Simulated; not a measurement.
Trend from Hf4+ to Rn4+: ionisation energy by Delta-SCF between NIST ground configurations, and size. All-electron calculation, scalar-relativistic Kohn-Sham, r2SCAN, spin-polarised, spherical densities, finite nucleus; open shells are filled with parallel spins first (spin-orbit coupling, left out, can overturn this in heavy ions); meta-GGA in the generalised Kohn-Sham scheme; Fermi nuclear charge, rms radius of each element as measured or else 0.836 A^(1/3) + 0.57 fm. Program: a radial shooting solver on a logarithmic mesh with Libxc functionals.

| species | configuration | configuration of the ion | IE (eV) | NIST (eV) | kind | -e(HOMO) (eV) | outermost | <r> outermost (bohr) | r at 0.001 e/bohr^3 (bohr) |
|---|---|---|---|---|---|---|---|---|---|
| Hf4+ | [Xe] 4f14 | [Xe] 4f13 | 69.595 | 68.37 | semi-emp. | 58.042 (4f) | 5p | 1.30 | 2.86 |
| Ta4+ | [Xe] 4f14 5d1 | [Xe] 4f14 | 47.363 | 48.27 | semi-emp. | 41.346 (5d) | 5d | 1.72 | 3.04 |
| W4+ | [Xe] 4f14 5d2 | [Xe] 4f14 5d1 | 50.639 | 51.6 | semi-emp. | 44.295 (5d) | 5d | 1.65 | 3.12 |
| Re4+ | [Xe] 4f14 5d3 | [Xe] 4f14 5d2 | 53.725 | 52 | theory | 47.126 (5d) | 5d | 1.58 | 3.15 |
| Os4+ | [Xe] 4f14 5d4 | [Xe] 4f14 5d3 | 56.717 | 55 | theory | 49.886 (5d) | 5d | 1.52 | 3.14 |
| Ir4+ | [Xe] 4f14 5d5 | [Xe] 4f14 5d4 | 59.655 | 57 | theory | 52.601 (5d) | 5d | 1.47 | 3.12 |
| Pt4+ | [Xe] 4f14 5d6 | [Xe] 4f14 5d5 | 57.100 | 56 | theory | 50.388 (5d) | 5d | 1.43 | 3.11 |
| Au4+ | [Xe] 4f14 5d7 | [Xe] 4f14 5d6 | 60.608 | 60 | theory | 53.504 (5d) | 5d | 1.38 | 3.08 |
| Hg4+ | [Xe] 4f14 5d8 | [Xe] 4f14 5d7 | 63.837 | 61.2 | exp. | 56.459 (5d) | 5d | 1.33 | 3.05 |
| Tl4+ | [Xe] 4f14 5d9 | [Xe] 4f14 5d8 | 66.947 | 62.6 | exp. | 59.327 (5d) | 5d | 1.29 | 3.02 |
| Pb4+ | [Xe] 4f14 5d10 | [Xe] 4f14 5d9 | 69.992 | 68.8 | semi-emp. | 62.148 (5d) | 5d | 1.25 | 2.98 |
| Bi4+ | [Xe] 4f14 5d10 6s1 | [Xe] 4f14 5d10 | 56.453 | 54.86 | exp. | 51.623 (6s) | 6s | 1.94 | 3.18 |
| Po4+ | [Hg] | [Xe] 4f14 5d10 6s1 | 58.952 | 57 | theory | 53.966 (6s) | 6s | 1.88 | 3.27 |
| At4+ | [Hg] 6p1 | [Hg] | 47.097 | 50.390 | semi-emp. | 42.608 (6p) | 6p | 2.16 | 3.47 |
| Rn4+ | [Hg] 6p2 | [Hg] 6p1 | 50.888 | 53 | theory | 45.964 (6p) | 6p | 2.08 | 3.54 |

Reference values: NIST Atomic Spectra Database (exp. = measured, semi-emp. = semi-empirical, theory = theoretical value adopted there). Open shells are spherical and high-spin; term and fine-structure splittings are not resolved. Spin-orbit splitting is averaged out at the scalar-relativistic level.

Cost: 30 timed runs behind this needed 0.22 to 0.26 s of wall time each (median 0.23 s), on one thread (processor not recorded).
